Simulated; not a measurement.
Bi2+, configuration [Hg] 6p1.

Calculated with a radial shooting solver on a logarithmic mesh with Libxc functionals: scalar-relativistic Kohn-Sham, MS2 meta-GGA, spin-polarised, spherical densities, finite nucleus; open shells are filled with parallel spins first (spin-orbit coupling, left out, can overturn this in heavy ions); meta-GGA in the generalised Kohn-Sham scheme; Fermi nuclear charge, rms radius 5.5211 fm.

Energy parts (hartree):
| part | energy |
|---|---|
| total | -21522.9090 |
| kinetic | 24396.1348 |
| electron-nucleus | -53734.9486 |
| Hartree | 8208.5465 |
| exchange-correlation | -392.6417 |

Orbitals (lengths in bohr, moments of r in powers of bohr; r(max) is where P^2 peaks):
| orbital | occ. | eigenvalue (hartree) | <r> | <r^2> | r(max) |
|---|---|---|---|---|---|
| 1s up | 1 | -3332.970 | 0.01579 | 0.0003462 | 0.009656 |
| 1s down | 1 | -3332.969 | 0.01579 | 0.0003462 | 0.009656 |
| 2s up | 1 | -599.7957 | 0.06645 | 0.005240 | 0.05616 |
| 2s down | 1 | -599.7956 | 0.06645 | 0.005240 | 0.05616 |
| 2p up | 3 | -513.0842 | 0.06054 | 0.004485 | 0.04691 |
| 2p down | 3 | -513.0838 | 0.06054 | 0.004485 | 0.04691 |
| 3s up | 1 | -145.4748 | 0.1715 | 0.03364 | 0.1583 |
| 3s down | 1 | -145.4743 | 0.1715 | 0.03364 | 0.1583 |
| 3p up | 3 | -120.6307 | 0.1737 | 0.03499 | 0.1587 |
| 3p down | 3 | -120.6302 | 0.1737 | 0.03499 | 0.1587 |
| 3d up | 5 | -95.67448 | 0.1575 | 0.02903 | 0.1295 |
| 3d down | 5 | -95.67404 | 0.1575 | 0.02903 | 0.1295 |
| 4s up | 1 | -34.01607 | 0.3768 | 0.1601 | 0.3559 |
| 4s down | 1 | -34.01568 | 0.3768 | 0.1601 | 0.3559 |
| 4p up | 3 | -25.85849 | 0.4022 | 0.1836 | 0.3757 |
| 4p down | 3 | -25.85809 | 0.4022 | 0.1836 | 0.3758 |
| 4d up | 5 | -16.51632 | 0.4223 | 0.2056 | 0.3814 |
| 4d down | 5 | -16.51572 | 0.4223 | 0.2056 | 0.3814 |
| 4f up | 7 | -6.26297 | 0.4411 | 0.2322 | 0.3423 |
| 4f down | 7 | -6.26201 | 0.4411 | 0.2322 | 0.3423 |
| 5s up | 1 | -6.46450 | 0.8329 | 0.7763 | 0.7712 |
| 5s down | 1 | -6.46459 | 0.8332 | 0.7768 | 0.7713 |
| 5p up | 3 | -4.19354 | 0.9485 | 1.013 | 0.8608 |
| 5p down | 3 | -4.19425 | 0.9483 | 1.012 | 0.8610 |
| 5d up | 5 | -1.64621 | 1.227 | 1.739 | 1.030 |
| 5d down | 5 | -1.64138 | 1.221 | 1.719 | 1.029 |
| 6s up | 1 | -1.13692 | 2.081 | 4.848 | 1.848 |
| 6s down | 1 | -1.10663 | 2.069 | 4.798 | 1.837 |
| 6p up | 1 | -0.71983 | 2.613 | 7.670 | 2.289 |
| 6p down | 0 | -0.68364 | 2.611 | 7.667 | 2.274 |

The highest occupied level is 6p up at -19.588 eV. The electron density at the nucleus is 3.212e+06 e/bohr^3 (large components only). The density falls to 0.001 e/bohr^3 at r = 3.92 bohr. For comparison, the ionisation energy in NIST's Atomic Spectra Database is 25.571 eV (measured). In exact Kohn-Sham theory the highest level is minus the ionisation energy, but local and semilocal functionals leave it too shallow, through self-interaction and a potential that decays too fast; potentials with the right tail come closer. The spin density at the nucleus is -5.763 e/bohr^3 (1s -0.211, 2s 0.204, 3s 0.382, 4s 0.406, 5s 2.396, 6s -8.938). Summed over all electrons, <r^2> = 49.57 bohr^2, which gives a Langevin (diamagnetic) susceptibility term of -39.3 x 10^-6 cm^3/mol. Spin moment in Bohr magnetons: 1.

The calculation behind this needed 0.34 s on one thread (processor not recorded).
